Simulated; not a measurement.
Gas-phase electronic energies from the program, PBE0-D4/def2-TZVP geometries. CCSD(T)/CBS adds triple-zeta CCSD(T) − MP2 to the extrapolated MP2 energy (def2 sets, frozen cores). Functionals use def2-TZVPP. B3LYP here is the variant with VWN-RPA as its local correlation; programs differ in this. One conformer a species, not always the lowest.

`C=C[SiH2]N[SiH2]O` + `OCF` → `O[SiH2]OCF` + `C=C[SiH2]N`  (ligand exchange at the Si–N bond)

`C=C[SiH2]N[SiH2]O`:

```xyz
15

C    -0.486   -2.039   -1.237
C    -0.272   -1.686    0.029
Si   -1.083   -0.200    0.810
N     0.064    1.029    1.214
Si    1.004    1.953    0.104
O     1.135    1.111   -1.300
H    -0.011   -2.905   -1.691
H    -1.157   -1.472   -1.878
H     0.412   -2.293    0.622
H    -2.081    0.301   -0.173
H    -1.755   -0.597    2.076
H     0.253    1.161    2.196
H     0.378    3.235   -0.302
H     2.312    2.237    0.758
H     1.286    0.165   -1.229
```

`OCF`:

Cartesian coordinates in Å:
```
O -0.846 -0.420 -0.527
C 0.126 0.301 0.114
F 1.371 0.044 -0.424
H -0.755 -1.350 -0.298
H 0.198 0.066 1.182
H -0.095 1.358 -0.046
```

`O[SiH2]OCF`:

Z-matrix (Å, degrees):
```
Si
O 1 1.653
O 1 1.640 2 111.8
H 1 1.475 2 111.6 3 -117.3
H 1 1.480 2 103.2 3 120.7
C 2 1.373 1 125.6 3 56.3
H 3 0.958 1 118.2 2 71.4
F 6 1.376 2 110.5 1 68.0
H 6 1.092 2 108.5 1 -174.3
H 6 1.096 2 111.9 1 -51.0
```

`C=C[SiH2]N`:

```xyz
11

C     0.472    0.029   -1.715
C     0.986   -0.436   -0.580
Si    0.140   -0.252    1.072
N    -1.367    0.565    1.024
H     0.971   -0.082   -2.673
H    -0.484    0.547   -1.729
H     1.948   -0.947   -0.624
H     1.043    0.506    1.981
H    -0.092   -1.610    1.635
H    -2.199    0.114    0.683
H    -1.419    1.565    0.926
```

```json
{"level": "PBE-D4", "ΔE (kJ/mol)": "-22.6", "difference from CCSD(T)/CBS": "4.2"}
{"level": "r2SCAN-D4", "ΔE (kJ/mol)": "-28.0", "difference from CCSD(T)/CBS": "-1.2"}
{"level": "PBE0-D4", "ΔE (kJ/mol)": "-23.1", "difference from CCSD(T)/CBS": "3.7"}
{"level": "B3LYP-D4", "ΔE (kJ/mol)": "-28.0", "difference from CCSD(T)/CBS": "-1.2"}
{"level": "ωB97X-V", "ΔE (kJ/mol)": "-28.9", "difference from CCSD(T)/CBS": "-2.1"}
{"level": "ωB97M-V", "ΔE (kJ/mol)": "-27.8", "difference from CCSD(T)/CBS": "-1.0"}
{"level": "B2PLYP", "ΔE (kJ/mol)": "-33.0", "difference from CCSD(T)/CBS": "-6.2"}
{"level": "PBE", "ΔE (kJ/mol)": "-27.9", "difference from CCSD(T)/CBS": "-1.1"}
{"level": "r2SCAN", "ΔE (kJ/mol)": "-29.7", "difference from CCSD(T)/CBS": "-2.9"}
{"level": "PBE0", "ΔE (kJ/mol)": "-28.0", "difference from CCSD(T)/CBS": "-1.2"}
{"level": "B3LYP", "ΔE (kJ/mol)": "-36.2", "difference from CCSD(T)/CBS": "-9.4"}
{"level": "HF/def2-TZVPP", "ΔE (kJ/mol)": "-40.5", "difference from CCSD(T)/CBS": "-13.7"}
{"level": "MP2/def2-TZVPP", "ΔE (kJ/mol)": "-26.2", "difference from CCSD(T)/CBS": "0.6"}
{"level": "SCS-MP2/def2-TZVPP", "ΔE (kJ/mol)": "-29.1", "difference from CCSD(T)/CBS": "-2.3"}
{"level": "CCSD/def2-TZVPP", "ΔE (kJ/mol)": "-29.2", "difference from CCSD(T)/CBS": "-2.4"}
{"level": "CCSD(T)/def2-TZVPP", "ΔE (kJ/mol)": "-27.0", "difference from CCSD(T)/CBS": "-0.2"}
{"level": "HF/def2-QZVPP", "ΔE (kJ/mol)": "-41.0", "difference from CCSD(T)/CBS": "-14.2"}
{"level": "MP2/def2-QZVPP", "ΔE (kJ/mol)": "-26.2", "difference from CCSD(T)/CBS": "0.6"}
{"level": "SCS-MP2/def2-QZVPP", "ΔE (kJ/mol)": "-29.1", "difference from CCSD(T)/CBS": "-2.3"}
{"level": "HF/CBS(def2)", "ΔE (kJ/mol)": "-41.1", "difference from CCSD(T)/CBS": "-14.3"}
{"level": "MP2/CBS(def2)", "ΔE (kJ/mol)": "-26.0", "difference from CCSD(T)/CBS": "0.8"}
{"level": "CCSD/CBS(def2)", "ΔE (kJ/mol)": "-29.0", "difference from CCSD(T)/CBS": "-2.2"}
{"level": "CCSD(T)/CBS", "ΔE (kJ/mol)": "-26.8", "difference from CCSD(T)/CBS": "0"}
```

Largest T1 diagnostic among the species: 0.012.

In def2-TZVPP, CCSD(T) changes the Hartree–Fock value by +13.6 kJ/mol (the triples alone add +2.2 kJ/mol) and MP2 changes it by +14.4 kJ/mol. The D4 term adds +8.2 kJ/mol with B3LYP and +4.9 kJ/mol with PBE0; it sums over pairs of atoms, weighted by their polarisabilities, and B3LYP, whose exchange is more repulsive, gets the larger term.

CCSD(T)/CBS has its own doubt, a few kJ/mol and more with outer-core shells, so smaller differences from it don't rank the levels.

Wall times of runs on species here (6 to 15 atoms): PBE0-D4/def2-TZVPP single point (4 runs), 0.9 to 6.5 s each on 2 to 4 threads, plus one NVIDIA H100 GPU for one of the runs; B3LYP-D4/def2-TZVPP single point (4 runs), 1.1 to 11 s each on 2 to 4 threads, plus one NVIDIA H100 GPU for one of the runs; wB97X-V/def2-TZVPP single point (4 runs), 2.6 to 18 s each on 2 to 4 threads, plus one NVIDIA H100 GPU for one of the runs; B97M-V/def2-TZVPP single point (2 runs), 2.7 to 21 s each on 2 threads; PBE0-D4/def2-TZVP relaxation (4 runs), 6.5 s to 2.8 min each on 2 to 4 threads, plus one NVIDIA H100 GPU for one of the runs; PBE0-D4/def2-TZVP vibrational analysis (2 runs), 24 s to 5.3 min each on 2 threads. They ran on AMD EPYC 7R13 or Arm Neoverse N1 (where recorded). Some hosts and some GPUs were shared with other jobs. The program was a development build.
